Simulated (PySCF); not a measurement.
## 29Si chemical shifts

Theoretical values (PySCF 2.14): GFN2-xTB geometry, GIAO PBE0/pcSseg-1 shieldings. Isolated molecule, equivalent nuclei averaged, a single conformation, non-relativistic.

Shieldings were converted by a linear fit to measured shifts: 29Si: δ = 279.94 − 0.822σ (rms 8.9 ppm, 72 shifts, 25.8 ppm with the 6 outliers that the fit left out vs TMS, solution or neat liquid). A few per cent of atoms miss by over 2 rms, more outside the fitted compound classes.

**Question.** Give the 29Si shifts of `[SiH3]CCC1=C[SiH2]C1`, `F[C@@H]1C[Si@H](Cl)C[SiH2]1`, `CO[C@@H]1C[C@@H]1[SiH2]Cl`, `C#CC[Si](C)(C)[SiH3]`, `CC#CC[SiH2][SiH2]C`, `CN[SiH2]O[SiH2]O[SiH3]`, `CC#C[SiH2]CC[SiH3]`, `C[C@H]1C[SiH2]C=C1[SiH3]`, `O=C(CC(F)F)N[SiH3]`.

**Answer.** 
```tsv
compound	environment	δ (ppm)
[SiH3:1][CH2:2][CH2:3][C:4]1=[CH:5][SiH2:6][CH2:7]1	Si6: silicon bonded to 2 C, 2 H, in a 4-membered ring	-51.7
[SiH3:1][CH2:2][CH2:3][C:4]1=[CH:5][SiH2:6][CH2:7]1	Si1: silicon bonded to C, 3 H	-64.0
[F:1][C@@H:2]1[CH2:3][Si@H:4]([Cl:5])[CH2:6][SiH2:7]1	Si4: silicon bonded to 2 C, Cl, H, in a 5-membered ring	6.1
[F:1][C@@H:2]1[CH2:3][Si@H:4]([Cl:5])[CH2:6][SiH2:7]1	Si7: silicon bonded to 2 C, 2 H, in a 5-membered ring	-36.5
CO[C@@H]1C[C@@H]1[SiH2]Cl	silicon bonded to C, Cl, 2 H	-14.6
[CH:1]#[C:2][CH2:3][Si:4]([CH3:5])([CH3:6])[SiH3:7]	Si4: silicon bonded to 3 C, Si	-17.7
[CH:1]#[C:2][CH2:3][Si:4]([CH3:5])([CH3:6])[SiH3:7]	Si7: silicon bonded to Si, 3 H	-105.4
[CH3:1][C:2]#[C:3][CH2:4][SiH2:5][SiH2:6][CH3:7]	Si5: silicon bonded to C, Si, 2 H	-68.2
[CH3:1][C:2]#[C:3][CH2:4][SiH2:5][SiH2:6][CH3:7]	Si6: silicon bonded to C, Si, 2 H	-71.4
[CH3:1][NH:2][SiH2:3][O:4][SiH2:5][O:6][SiH3:7]	Si3: silicon bonded to N, O, 2 H	-38.4
[CH3:1][NH:2][SiH2:3][O:4][SiH2:5][O:6][SiH3:7]	Si7: silicon bonded to O, 3 H	-43.7
[CH3:1][NH:2][SiH2:3][O:4][SiH2:5][O:6][SiH3:7]	Si5: silicon bonded to 2 O, 2 H	-46.0
[CH3:1][C:2]#[C:3][SiH2:4][CH2:5][CH2:6][SiH3:7]	Si4: silicon bonded to 2 C, 2 H	-58.8
[CH3:1][C:2]#[C:3][SiH2:4][CH2:5][CH2:6][SiH3:7]	Si7: silicon bonded to C, 3 H	-61.8
[CH3:1][C@H:2]1[CH2:3][SiH2:4][CH:5]=[C:6]1[SiH3:7]	Si4: silicon bonded to 2 C, 2 H, in a 5-membered ring	-34.7
[CH3:1][C@H:2]1[CH2:3][SiH2:4][CH:5]=[C:6]1[SiH3:7]	Si7: silicon bonded to C, 3 H	-69.9
O=C(CC(F)F)N[SiH3]	silicon bonded to N, 3 H	-62.2
```

Cost: 9 timed runs behind this (PBE0/pcSseg-1 NMR shielding; inputs of 15 to 19 atoms) took 24 s to 2 min of wall time each (median 52 s), on one thread of various Arm Neoverse and Intel Xeon processors. The hosts were shared with other jobs.
